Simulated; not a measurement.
Isolated molecules relaxed with PBE0-D4/def2-TZVP; ΔE leaves out vibrations. CCSD(T)/CBS adds triple-zeta CCSD(T) − MP2 to the extrapolated MP2 energy (def2 sets, frozen cores). This one scheme is used for every species. DFT in def2-TZVPP. Elements past krypton have def2 core potentials. For In, Se outer-core shells are correlated without core-valence functions, which leaves a few kJ/mol of doubt a bond. Scalar relativity is left out up to krypton. Each species was taken in one conformer, which may not be the lowest.

`N#C[O][InH][F]` + H₂Se → `[F][InH][SeH]` + `N#CO`  (ligand exchange at the In–O bond)

```csv
level,ΔE (kJ/mol)
B2PLYP,-46.4
PBE0,-56.5
```

Question: What does CCSD(T)/CBS give? (Best estimate.)

Answer: The calculation gave: -49.3 kJ/mol. The listed levels differ from it by 2.9, -7.2 kJ/mol.

Question: What do rigid-rotor, harmonic-oscillator terms from PBE0-D4/def2-TZVP frequencies (298.15 K, 1 bar) make of the CCSD(T)/CBS value? (Estimate.)

Answer: Computed: ΔZPE = +10.1 kJ/mol, ΔH = -40.6 kJ/mol, ΔS = 1 J/(mol·K), ΔG = -40.8 kJ/mol.

Largest T1 diagnostic among the species: 0.017.

Leaving LDA and LC-ωPBE aside and taking each functional with its dispersion term where it has one, the values, not all of them listed here, spread over 15.5 kJ/mol, from HSE06-D4 to B97M-V. LDA lies −5.9 kJ/mol from PBE without D4. At CCSD(T), def2-SVP lies +7.2 kJ/mol from the extrapolated value and def2-TZVPP +2.8 kJ/mol.

CCSD(T)/CBS has its own doubt, a few kJ/mol and more with outer-core shells, so smaller differences from it don't rank the levels.

Wall times of runs on species here (3 to 6 atoms): LC-wPBE/def2-TZVPP single point (4 runs), 0.72 to 4.1 s each on 2 threads; CCSD(T)/def2-SVP single point (4 runs), 0.51 to 8 s each on 2 threads; CCSD(T)/def2-TZVPP single point (4 runs), 1.4 s to 2.7 min each on 2 threads, plus one NVIDIA H100 GPU for one of the runs; PBE0-D4/def2-TZVP vibrational analysis (4 runs), 4.5 s to 2.2 min each on 2 threads. They ran on AMD EPYC 7R13 or Arm Neoverse V1. The hosts and some GPUs were shared, and the program was a development build.
